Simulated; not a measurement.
```yaml
crystal:
  periodic: [false, false, false]
  atoms:
    - {symbol: Cr, position_ang: [-0.000084, 0.000089, -0.003794]}
    - {symbol: O, position_ang: [1.847840, 0.063701, -0.016991]}
    - {symbol: C, position_ang: [2.726764, 1.028924, -0.017693]}
    - {symbol: C, position_ang: [4.169003, 0.594975, -0.027995]}
    - {symbol: C, position_ang: [2.346447, 2.377295, -0.007430]}
    - {symbol: C, position_ang: [0.995988, 2.805652, 0.004236]}
    - {symbol: C, position_ang: [0.675545, 4.282390, 0.016520]}
    - {symbol: N, position_ang: [-0.018312, 1.927136, 0.005669]}
    - {symbol: H, position_ang: [4.863240, 1.455667, -0.029709]}
    - {symbol: H, position_ang: [4.385216, -0.036745, 0.859347]}
    - {symbol: H, position_ang: [4.373791, -0.031460, -0.921723]}
    - {symbol: H, position_ang: [3.135190, 3.142255, -0.006818]}
    - {symbol: H, position_ang: [1.589388, 4.904946, 0.022155]}
    - {symbol: H, position_ang: [0.073339, 4.547965, 0.911596]}
    - {symbol: H, position_ang: [0.074594, 4.562889, -0.874927]}
    - {symbol: H, position_ang: [-0.944329, 2.375007, 0.017794]}
    - {symbol: O, position_ang: [-1.848025, -0.063677, 0.002161]}
    - {symbol: C, position_ang: [-2.726891, -1.028959, 0.002717]}
    - {symbol: C, position_ang: [-4.169178, -0.595094, 0.008634]}
    - {symbol: C, position_ang: [-2.346429, -2.377320, 0.001001]}
    - {symbol: C, position_ang: [-0.995880, -2.805590, -0.001232]}
    - {symbol: C, position_ang: [-0.675324, -4.282336, 0.005796]}
    - {symbol: N, position_ang: [0.018330, -1.926995, -0.005274]}
    - {symbol: H, position_ang: [-4.863363, -1.455829, 0.009059]}
    - {symbol: H, position_ang: [-4.376930, 0.032045, 0.901225]}
    - {symbol: H, position_ang: [-4.382518, 0.035904, -0.879876]}
    - {symbol: H, position_ang: [-3.135090, -3.142361, 0.003840]}
    - {symbol: H, position_ang: [-1.588482, -4.904995, -0.028537]}
    - {symbol: H, position_ang: [-0.107120, -4.557572, 0.920203]}
    - {symbol: H, position_ang: [-0.041157, -4.553115, -0.865180]}
    - {symbol: H, position_ang: [0.944437, -2.374822, -0.004766]}
basis:
  gaussian: {orbitals: def2-TZVP, initial_orbitals: start.molden}
hamiltonian: {xc: pbe}
correlation: {method: rpa}
scf: {omitted_lower_state_checks: [starts]}
```

The file start.molden holds the orbitals of an earlier run on this structure, at another level or in another basis.

```sh
$ dft run in.yaml --threads 2 --pin off --events-out ev --progress --plain --max-ram 22528MiB --backend cuda --devices 0, --max-vram 18GiB
```

It prints (some lines left out):

```
Functional definition: PBE
4019 factors; integrals over basis functions are off by at most 1.3e-3 eV
mean field evaluation 1: about -46106.7658 eV, gradient 1.7e1 eV
mean field evaluation 2: about -46107.3859 eV, gradient 1.0e0 eV
mean field evaluation 4: about -46107.4029 eV, gradient 3.3e-1 eV
mean field evaluation 8: about -46107.4041 eV, gradient 9.9e-5 eV
mean field -46107.40410620 eV, -1694.4158481819 hartree, gradient 2.3e-6 eV, S^2 0.000000; 0 other end points of the search recorded, 0 dependent functions left out; unrestricted orbitals would lower it
mean field evaluation 16: about -45982.9901 eV, gradient 4.7e1 eV
mean field evaluation 32: about -45993.3392 eV, gradient 1.7e-1 eV
19 core orbitals not correlated: weight in the atoms' cores, before any rotation towards them, 1.000 or more for the frozen orbitals, at most 0.000 for the correlated occupied ones
reference -45982.69998675 eV, -1689.8330563195 hartree; 46, 46 occupied and 510, 510 virtual orbitals, 4019 factors
Error: the energy between an occupied orbital and the lowest state that it is excited into in its spin channel is -0.5705 eV and must be positive: a state without a gap has no random-phase energy
```

Can the result of this run be used?

No. The run stopped with an error. The reference has no gap: an occupied orbital lies above an empty one, and the correlation energy can't be formed.

Cost: the calculation behind this (31 atoms in its input) lasted 21 s of wall time on one NVIDIA H100 GPU, with 2 threads of AMD EPYC 7R13. The host and GPU were shared, and the program was a development build.
